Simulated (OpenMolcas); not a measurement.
**Pa4+: ligand-field states by method**

Pa4+ with 7 ligands (fluoride) in pentagonal bipyramidal coordination (D5h) at 2.28 Å, the axial distance 2.576 Å. A charge of +0.429 e stands 2.8 Å behind each ligand. Ligand basis ANO-RCC-VDZP.

* Program: OpenMolcas 26.06
* Basis: ANO-RCC-VDZP [8s7p5d3f1g]
* Scalar Hamiltonian: DKH2, point nucleus
* Active space: 1 electron in 7 orbitals (5f)
* State averaging: 2S+1 = 2 odd, 7 roots
* Spin-orbit coupling: RASSI with atomic mean-field integrals over the reference wave functions

I. CASSCF
II. SS-CASPT2, IPEA 0.25 Eh, imaginary shift 0.1 Eh (closed shells correlated: 6s 6p and the ligand valence shells)

Spin-free states in cm-1, each column counted from its own energy of the first state listed:

```
   State  Degeneracy     I    II
2S+1 = 2           2     0     0
2S+1 = 2           2  1397  1310
2S+1 = 2           1  1940  2040
2S+1 = 2           2  3552  3630
```

From I to II, I's first state of the same spin (2S+1 = 2) moves from 1397 to 1310 cm-1, by about -90 cm-1.

With spin-orbit coupling the lowest J multiplet is 2271 (I), 2335 (II) cm-1 wide, a factor of 1.03 from I to II.

χT at 300 K: I 0.33, II 0.33 cm3 K/mol.

Over all roots computed the reference weight is 0.68 in II; a low but even weight reflects the number of correlated electrons. Splittings of an f shell from a small cluster at a set distance can be off by tens of per cent, mostly too small (holds for II). No measured value stands beside these numbers; the geometry was imposed, not optimised, and the real ion may take another.

Of two timed runs behind this (inputs of 8 atoms), the shorter took 62 s of wall time and the longer 2.5 min, on one thread of AMD EPYC 7R13 (Zen 3). Launch command: `OMP_NUM_THREADS=1 MOLCAS_MEM=2457 MOLCAS_PROJECT=a pymolcas a.inp > a.log`. The hosts were shared with other jobs, which can slow a run.
